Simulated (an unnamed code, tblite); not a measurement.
Species of one formula, C12H24Cl3O3Ti (doublet), each relaxed with r2SCAN-D4/def2-SVP in the unnamed code.

The xTB rows come from tblite. Correlated methods freeze 35 core orbitals; core or outer-core shells of Ti are correlated, in sets that lack core-valence functions. Single mean-field runs in def2-SVP, def2-TZVP are fitted with def2-universal-jkfit.

Other spin states weren't relaxed.

A: mer-TiCl3(THF)3 (C₁₂H₂₄Cl₃O₃Ti)

B: fac-TiCl3(THF)3 (C12H24Cl3O3Ti)

Task: Estimate their order by electronic energy at PBE0-D4/def2-TZVP, counted from the lowest.

Result: A (0.00) < B (0.27), in eV.

Task: Do the other levels pick the same lowest one?

Result: All that were run do. Energies above each level's lowest (eV):

| level | A | B |
| --- | --- | --- |
| GFN1-xTB | 0.00 | 0.17 |
| GFN2-xTB | 0.00 | 0.21 |
| HF/def2-SVP | 0.00 | 0.39 |
| PBE-D4/def2-SVP | 0.00 | 0.22 |
| PBE-D4/def2-TZVP | 0.00 | 0.24 |
| revPBE-D4/def2-TZVP | 0.00 | 0.20 |
| r2SCAN-D4/def2-TZVP | 0.00 | 0.23 |
| PBE0-D4/def2-SVP | 0.00 | 0.26 |
| PBE0-D4/def2-TZVP | 0.00 | 0.27 |
| RPA@PBE/def2-SVP | 0.00 | 0.13 |
| MP2/def2-SVP | 0.00 | 0.22 |
Point groups (tolerance 0.1 Å): A not assigned, B not assigned. A and B have the same bonds, so they are conformers or stereoisomers.

Hardware: 20 runs behind this (inputs of 43 atoms), on 1 to 2 threads of AMD EPYC 7R13, plus one NVIDIA H100 GPU for 16 of the runs. The unnamed code was a development build.
